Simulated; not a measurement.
`COc1ccc(-c2ccc(C#Cc3ccc(C#Cc4ccc(C#Cc5ccc(C#Cc6ccc(C(F)=C(F)F)cc6)cc5)cc4)cc3)cc2)cc1`. The state is a singlet with charge 0. Geometry r2SCAN-D4/def2-SVP; atoms count from 1.

Cartesian coordinates in Å:
```
C 7.116 10.201 -14.483
O 5.876 9.528 -14.467
C 5.525 8.857 -13.345
C 4.285 8.194 -13.383
C 3.839 7.480 -12.279
C 4.608 7.393 -11.098
C 4.131 6.630 -9.928
C 2.755 6.538 -9.628
C 2.300 5.820 -8.529
C 3.209 5.158 -7.672
C 2.749 4.421 -6.551
C 2.352 3.781 -5.583
C 1.891 3.039 -4.468
C 2.804 2.453 -3.559
C 2.352 1.725 -2.468
C 0.967 1.546 -2.240
C 0.504 0.798 -1.130
C 0.102 0.149 -0.170
C -0.365 -0.602 0.936
C -1.738 -0.922 1.065
C -2.197 -1.659 2.147
C -1.303 -2.106 3.150
C -1.772 -2.856 4.256
C -2.181 -3.506 5.212
C -2.656 -4.254 6.317
C -3.997 -4.708 6.361
C -4.463 -5.442 7.442
C -3.610 -5.751 8.529
C -4.087 -6.497 9.634
C -4.501 -7.142 10.591
C -4.981 -7.887 11.697
C -4.168 -8.116 12.830
C -4.643 -8.845 13.912
C -5.950 -9.379 13.909
C -6.383 -10.133 15.076
F -5.486 -10.237 16.077
C -7.559 -10.752 15.306
F -7.827 -11.405 16.411
F -8.569 -10.777 14.461
C -6.767 -9.153 12.778
C -6.291 -8.423 11.698
C -2.270 -5.297 8.485
C -1.803 -4.566 7.403
C 0.070 -1.783 3.023
C 0.529 -1.050 1.939
C 0.053 2.132 -3.149
C 0.505 2.863 -4.238
C 4.589 5.248 -7.966
C 5.033 5.967 -9.069
C 5.844 8.061 -11.081
C 6.307 8.787 -12.181
H 7.960 9.503 -14.335
H 7.162 10.988 -13.709
H 7.204 10.665 -15.474
H 3.696 8.248 -14.302
H 2.885 6.949 -12.342
H 2.031 7.065 -10.255
H 1.230 5.770 -8.309
H 3.876 2.583 -3.727
H 3.066 1.277 -1.773
H -2.437 -0.581 0.297
H -3.259 -1.902 2.236
H -4.664 -4.474 5.527
H -5.499 -5.788 7.465
H -3.154 -7.710 12.848
H -4.001 -9.010 14.778
H -7.782 -9.549 12.741
H -6.933 -8.255 10.830
H -1.603 -5.530 9.320
H -0.766 -4.220 7.379
H 0.769 -2.123 3.792
H 1.591 -0.808 1.849
H -1.019 2.001 -2.982
H -0.209 3.312 -4.933
H 5.305 4.732 -7.321
H 6.104 5.992 -9.292
H 6.455 8.042 -10.173
H 7.267 9.301 -12.114
```

Single mean-field runs in def2-SVP are fitted with def2-universal-jkfit.

Estimate the Mulliken populations of the heavy atoms from the PBE0/def2-SVP orbitals of the program.


| atom | charge (e) |
| --- | --- |
| C1 | 0.11 |
| O2 | -0.34 |
| C3 | 0.22 |
| C4 | -0.04 |
| C5 | -0.03 |
| C6 | 0.03 |
| C7 | 0.04 |
| C8 | -0.04 |
| C9 | 0.02 |
| C10 | -0.07 |
| C11 | -0.01 |
| C12 | -0.02 |
| C13 | -0.06 |
| C14 | 0.01 |
| C15 | 0.01 |
| C16 | -0.07 |
| C17 | -0.01 |
| C18 | -0.01 |
| C19 | -0.07 |
| C20 | 0.01 |
| C21 | 0.01 |
| C22 | -0.07 |
| C23 | -0.01 |
| C24 | -0.01 |
| C25 | -0.07 |
| C26 | 0.01 |
| C27 | 0.01 |
| C28 | -0.07 |
| C29 | -0.01 |
| C30 | -0.02 |
| C31 | -0.07 |
| C32 | 0.02 |
| C33 | -0.03 |
| C34 | -0.03 |
| C35 | 0.18 |
| F36 | -0.21 |
| C37 | 0.34 |
| F38 | -0.14 |
| F39 | -0.16 |
| C40 | -0.03 |
| C41 | 0.02 |
| C42 | 0.01 |
| C43 | 0.01 |
| C44 | 0.01 |
| C45 | 0.01 |
| C46 | 0.01 |
| C47 | 0.01 |
| C48 | 0.02 |
| C49 | -0.04 |
| C50 | -0.03 |
| C51 | -0.11 |
Mulliken values depend strongly on the basis.

And the Mayer bond orders between heavy atoms (over 0.3, the first 40 of 56)?

C1–O2 0.95 (1.41 Å); O2–C3 1.12 (1.35 Å); C3–C4 1.34 (1.41 Å); C3–C51 1.31 (1.40 Å); C4–C5 1.43 (1.39 Å); C5–C6 1.34 (1.41 Å); C6–C7 1.02 (1.48 Å); C6–C50 1.39 (1.41 Å); C7–C8 1.36 (1.41 Å); C7–C49 1.36 (1.41 Å); C8–C9 1.41 (1.39 Å); C9–C10 1.33 (1.41 Å); C10–C11 1.03 (1.42 Å); C10–C48 1.33 (1.41 Å); C11–C12 2.58 (1.23 Å); C12–C13 1.03 (1.42 Å); C13–C14 1.32 (1.42 Å); C13–C47 1.32 (1.42 Å); C14–C15 1.41 (1.39 Å); C15–C16 1.32 (1.42 Å); C16–C17 1.03 (1.42 Å); C16–C46 1.32 (1.42 Å); C17–C18 2.57 (1.23 Å); C18–C19 1.03 (1.42 Å); C19–C20 1.32 (1.42 Å); C19–C45 1.32 (1.42 Å); C20–C21 1.41 (1.39 Å); C21–C22 1.32 (1.42 Å); C22–C23 1.03 (1.42 Å); C22–C44 1.32 (1.42 Å); C23–C24 2.57 (1.23 Å); C24–C25 1.03 (1.42 Å); C25–C26 1.32 (1.42 Å); C25–C43 1.32 (1.42 Å); C26–C27 1.41 (1.39 Å); C27–C28 1.32 (1.42 Å); C28–C29 1.03 (1.42 Å); C28–C42 1.32 (1.42 Å); C29–C30 2.58 (1.23 Å); C30–C31 1.03 (1.42 Å).
